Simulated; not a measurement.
Consider the cleavage of the Si–Si bond: `C=N[SiH]([SiH3])Cl` + `BC[SiH2]S` → `BC[SiH2]S[SiH3]` + `C=N[SiH2]Cl`.

Computed with an electronic-structure code on PBE0-D4/def2-TZVP structures; ΔE is electronic, products minus reactants. CCSD(T)/CBS is the MP2 limit (def2-TZVPP, def2-QZVPP) plus CCSD(T) − MP2 in def2-TZVPP, frozen cores. Functionals use def2-TZVPP. Each species was taken in one conformer, which may not be the lowest.

`C=N[SiH]([SiH3])Cl`:

```xyz
11

C     2.234    0.189   -0.652
N     1.051   -0.079   -0.980
Si   -0.166   -0.858   -0.039
Si   -1.886    0.676    0.353
Cl    0.542   -1.513    1.801
H     2.893    0.715   -1.352
H     2.674   -0.076    0.320
H    -0.594   -2.063   -0.787
H    -2.943    0.032    1.177
H    -1.329    1.841    1.089
H    -2.476    1.135   -0.932
```

`BC[SiH2]S`:

```xyz
11

B    -0.771   -0.812    1.508
C     0.048   -0.831    0.209
Si   -0.033    0.895   -0.555
S     0.886    0.946   -2.486
H    -1.938   -1.080    1.497
H    -0.272   -0.465    2.541
H    -0.342   -1.491   -0.571
H     1.119   -1.003    0.356
H     0.617    1.874    0.352
H    -1.433    1.308   -0.818
H     2.118    0.658   -2.032
```

`BC[SiH2]S[SiH3]`:

Z-matrix (Å, degrees):
```
C
Si 1 1.876
B 1 1.552 2 100.7
H 1 1.094 2 105.9 3 119.1
H 1 1.091 2 109.4 3 -121.7
S 2 2.155 1 108.6 3 19.5
H 2 1.486 1 112.5 3 141.5
H 2 1.483 1 111.1 3 -94.5
H 3 1.197 1 121.0 2 -101.1
H 3 1.197 1 120.4 2 80.7
Si 6 2.141 2 97.8 1 73.0
H 11 1.485 6 109.7 2 -22.2
H 11 1.484 6 110.2 2 97.7
H 11 1.482 6 108.1 2 -142.4
```

`C=N[SiH2]Cl`:

Cartesian coordinates in Å:
```
C 0.529 -1.415 -0.260
N 0.161 -0.342 -0.802
Si -0.399 1.094 -0.033
Cl -0.438 0.949 2.028
H 0.541 -1.579 0.827
H 0.864 -2.255 -0.878
H 0.520 2.195 -0.389
H -1.779 1.354 -0.492
```

```tsv
species	ωB97M-V energy (Eh)
`C=N[SiH]([SiH3])Cl`	-1135.65311
`BC[SiH2]S`	-754.81878
`BC[SiH2]S[SiH3]`	-1045.51972
`C=N[SiH2]Cl`	-844.97788
```

(1) Work out ΔE.

Largest T1 diagnostic among the species: 0.013.

Results:

(1) ΔE = (-1045.51972) + (-844.97788) − (-1135.65311) − (-754.81878) = -0.02571 Eh = -67.5 kJ/mol. CCSD(T)/CBS gives -63.8 kJ/mol.

From PBE to PBE0 (25 % exact exchange), in def2-TZVPP and without D4, ΔE moves by −5.6 kJ/mol. In def2-TZVPP, CCSD(T) changes the Hartree–Fock value by −4.7 kJ/mol (the triples alone add −1.9 kJ/mol) and MP2 changes it by −16.0 kJ/mol.

Wall-clock times of runs on species here (8 to 14 atoms): PBE0-D4/def2-TZVPP single point (4 runs), 3.5 to 6 s each on 2 to 4 threads; B97M-V/def2-TZVPP single point (2 runs), 12 to 16 s each on 2 threads; wB97M-V/def2-TZVPP single point (4 runs), 14 to 21 s each on 2 to 4 threads; PBE0-D4/def2-TZVP relaxation (4 runs), 37 s to 1.8 min each on 2 to 4 threads; PBE0-D4/def2-TZVP vibrational analysis (2 runs), 2 to 3.4 min each on 2 threads; CCSD(T)/def2-TZVPP single point (4 runs), 70 s to 17 min each on 2 to 4 threads. The processor was Arm Neoverse V1. The hosts were shared, so the times are rough. The program was a development build.
